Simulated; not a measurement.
Basis-set extrapolation for `[SiH3]C1=NC1` (PBE0-D4/def2-TZVP geometry, frozen core). Multiplicity 1, RHF reference.

```csv
,def2-TZVPP,def2-QZVPP
HF,-422.007515,-422.022516
MP2 correlation,-0.642760,-0.685275
CCSD(T) correlation,-0.706907,not run
```

Energies in hartree. Use E(X) = E(∞) + A·exp(−7.88·√X) for Hartree–Fock and E(X) = E(∞) + B·X^(−2.97) for correlation, with X = 3 and 4, and add CCSD(T) minus MP2 of the smaller set to the MP2 limit.

**Question.** What is the CCSD(T) energy at the basis-set limit?

**Answer.** HF limit: -422.022516 + (-0.015001) × 0.13774 = -422.02458. MP2 limit: -0.685275 + (-0.042515) × 0.74074 = -0.71677. Higher-order term: -0.706907 − (-0.642760) = -0.06415. Total: -422.80550 hartree, 239.1 kJ/mol below CCSD(T)/def2-TZVPP.

Wall-clock time of a run on this molecule: PBE0-D4/def2-TZVP vibrational analysis, 68 s. It ran on 2 threads of Intel Xeon 6975P-C. Shared host; development build.
